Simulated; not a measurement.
C₂H₆BClO, singlet: a relaxation.

Input (in.yaml):

```yaml
crystal:
  periodic: [false, false, false]
  atoms:
    - {symbol: B, position_ang: [0.248911, -0.529112, -0.179813]}
    - {symbol: C, position_ang: [0.622532, 0.881320, -0.859056]}
    - {symbol: O, position_ang: [-1.118265, -0.992312, -0.346162]}
    - {symbol: C, position_ang: [-1.017748, -0.547387, 0.943651]}
    - {symbol: H, position_ang: [0.062925, 0.413752, 0.698402]}
    - {symbol: Cl, position_ang: [1.605092, -1.694625, 0.028889]}
    - {symbol: H, position_ang: [1.538608, 1.331951, -0.455763]}
    - {symbol: H, position_ang: [-0.163237, 1.652075, -0.890352]}
    - {symbol: H, position_ang: [0.804828, 0.518925, -1.870629]}
    - {symbol: H, position_ang: [-1.662363, 0.287847, 1.213292]}
    - {symbol: H, position_ang: [-0.921282, -1.322433, 1.717740]}
basis:
  gaussian: {orbitals: def2-TZVP}
hamiltonian: {xc: pbe0, dispersion: d4}
relax: {f_tol: 0.005, max_steps: 200}
```

Launched with

```bash
dft run in.yaml --threads 4 --pin off --events-out ev --progress --plain --max-ram 9574MiB
```

The run's output:

```
Functional definition: PBE0
  name "PBE0"
  cite "Adamo & Barone, J. Chem. Phys. 110, 6158 (1999) doi:10.1063/1.478522"
  cite "Perdew, Burke & Ernzerhof, Phys. Rev. Lett. 77, 3865 (1996) doi:10.1103/PhysRevLett.77.3865"
  parent pbe
  parameter a = 0.25
  parameter kappa = 0.804
  parameter beta = 0.06672455060314922
  exchange = (1 - a)*pbe_x(kappa = kappa, mu = beta*pi^2/3) + a*exact_x
  correlation = pbe_c(beta = beta)
1212 factors; their error is unknown
mean field evaluation 1: about -17402.6266 eV, gradient 6.0e1 eV
mean field evaluation 2: about -17397.4179 eV, gradient 7.8e1 eV
mean field evaluation 4: about -17410.1896 eV, gradient 3.4e0 eV
mean field evaluation 8: about -17410.2128 eV, gradient 7.3e-2 eV
mean field evaluation 16: about -17410.2421 eV, gradient 1.3e-4 eV
mean field -17410.24212234 eV, -639.8145969099 hartree, gradient 2.2e-5 eV, S^2 0.000000; 0 other end points of the search recorded, 0 dependent functions left out
the calculation of the forces begins
reference -17410.24215203 eV, -639.8145980012 hartree; 24, 24 occupied and 173, 173 virtual orbitals, 1212 factors
relax step   1: F+E_penalty+E_count = -17410.43044863 eV  Δ(F+E_penalty+E_count) = +0.000e0 eV  max|allowed force component| = 1.604e0 eV/Å  Δτ_max = 0.0000 Å  (28 SCF iters, accepted)
relax step   2: F+E_penalty+E_count = -17410.92945717 eV  Δ(F+E_penalty+E_count) = -4.990e-1 eV  max|allowed force component| = 1.769e0 eV/Å  Δτ_max = 0.1520 Å  (30 SCF iters, accepted)
relax step   3: F+E_penalty+E_count = -17411.42618024 eV  Δ(F+E_penalty+E_count) = -4.967e-1 eV  max|allowed force component| = 2.256e0 eV/Å  Δτ_max = 0.1979 Å  (30 SCF iters, accepted)
relax step   4: F+E_penalty+E_count = -17411.65069656 eV  Δ(F+E_penalty+E_count) = -2.245e-1 eV  max|allowed force component| = 2.276e0 eV/Å  Δτ_max = 0.1993 Å  (36 SCF iters, accepted)
relax step   5: F+E_penalty+E_count = -17411.96544469 eV  Δ(F+E_penalty+E_count) = -3.147e-1 eV  max|allowed force component| = 1.458e0 eV/Å  Δτ_max = 0.1999 Å  (30 SCF iters, accepted)
relax step   6: F+E_penalty+E_count = -17412.23371417 eV  Δ(F+E_penalty+E_count) = -2.683e-1 eV  max|allowed force component| = 9.137e-1 eV/Å  Δτ_max = 0.1918 Å  (36 SCF iters, accepted)
relax step   7: F+E_penalty+E_count = -17412.42470688 eV  Δ(F+E_penalty+E_count) = -1.910e-1 eV  max|allowed force component| = 4.959e-1 eV/Å  Δτ_max = 0.2000 Å  (35 SCF iters, accepted)
relax step   8: F+E_penalty+E_count = -17412.48956718 eV  Δ(F+E_penalty+E_count) = -6.486e-2 eV  max|allowed force component| = 9.047e-1 eV/Å  Δτ_max = 0.1950 Å  (29 SCF iters, accepted)
relax step   9: F+E_penalty+E_count = -17412.52415989 eV  Δ(F+E_penalty+E_count) = -3.459e-2 eV  max|allowed force component| = 9.987e-1 eV/Å  Δτ_max = 0.1380 Å  (29 SCF iters, accepted)
relax step  10: F+E_penalty+E_count = -17412.57321489 eV  Δ(F+E_penalty+E_count) = -4.906e-2 eV  max|allowed force component| = 1.173e0 eV/Å  Δτ_max = 0.1931 Å  (35 SCF iters, accepted)
relax step  11: F+E_penalty+E_count = -17412.68991929 eV  Δ(F+E_penalty+E_count) = -1.167e-1 eV  max|allowed force component| = 1.657e0 eV/Å  Δτ_max = 0.1947 Å  (35 SCF iters, accepted)
relax step  12: F+E_penalty+E_count = -17412.93407880 eV  Δ(F+E_penalty+E_count) = -2.442e-1 eV  max|allowed force component| = 7.248e-1 eV/Å  Δτ_max = 0.1997 Å  (35 SCF iters, accepted)
relax step  13: F+E_penalty+E_count = -17413.04588941 eV  Δ(F+E_penalty+E_count) = -1.118e-1 eV  max|allowed force component| = 4.006e-1 eV/Å  Δτ_max = 0.1997 Å  (35 SCF iters, accepted)
relax step  14: F+E_penalty+E_count = -17413.07251973 eV  Δ(F+E_penalty+E_count) = -2.663e-2 eV  max|allowed force component| = 6.017e-1 eV/Å  Δτ_max = 0.1491 Å  (30 SCF iters, accepted)
relax step  15: F+E_penalty+E_count = -17413.08045716 eV  Δ(F+E_penalty+E_count) = -7.937e-3 eV  max|allowed force component| = 6.415e-2 eV/Å  Δτ_max = 0.0356 Å  (30 SCF iters, accepted)
relax step  16: F+E_penalty+E_count = -17413.08098986 eV  Δ(F+E_penalty+E_count) = -5.327e-4 eV  max|allowed force component| = 2.212e-2 eV/Å  Δτ_max = 0.0092 Å  (31 SCF iters, accepted)
relax step  17: F+E_penalty+E_count = -17413.08104803 eV  Δ(F+E_penalty+E_count) = -5.817e-5 eV  max|allowed force component| = 1.477e-2 eV/Å  Δτ_max = 0.0126 Å  (31 SCF iters, accepted)
relax step  18: F+E_penalty+E_count = -17413.08107848 eV  Δ(F+E_penalty+E_count) = -3.045e-5 eV  max|allowed force component| = 2.173e-3 eV/Å  Δτ_max = 0.0053 Å  (31 SCF iters, accepted)
Total energy: -17413.08110986 eV, -639.9189277770 hartree
Atom 0 at     0.446326    -0.021885    -0.290879 Å, force     0.000180    -0.001887     0.002032 eV/Å
Atom 1 at     0.886948     0.895112    -1.471097 Å, force     0.000555     0.000944     0.000266 eV/Å
Atom 2 at    -0.720755     0.178280     0.339009 Å, force     0.000954     0.001487    -0.002149 eV/Å
Atom 3 at    -1.192198    -0.610560     1.416649 Å, force     0.002173     0.000339    -0.001268 eV/Å
Atom 4 at    -0.511876    -0.551041     2.268533 Å, force     0.000051    -0.000873    -0.000378 eV/Å
Atom 5 at     1.510819    -1.359115     0.227803 Å, force    -0.001035     0.001376    -0.000542 eV/Å
Atom 6 at     1.852376     1.361990    -1.255473 Å, force    -0.000804    -0.000674     0.000849 eV/Å
Atom 7 at     0.154485     1.677135    -1.675343 Å, force    -0.001081    -0.000396    -0.000046 eV/Å
Atom 8 at     1.033520     0.303560    -2.379691 Å, force     0.000361    -0.000515    -0.000181 eV/Å
Atom 9 at    -2.167228    -0.217133     1.701088 Å, force    -0.000867     0.000042     0.000874 eV/Å
Atom 10 at    -1.292416    -1.656341     1.119600 Å, force    -0.000486     0.000156     0.000545 eV/Å
Dipole moment:    -0.209252     0.044066     0.104389 e Å

[the SCF lines of later steps are left out]
```

The lines “mean field evaluation” count trial sets of orbitals through the whole run, from several starts and some on an approximate energy, so they need not fall steadily or lie above the final value.

The run took about 57 s on 4 CPU threads of an Arm Neoverse V1 (shared host).
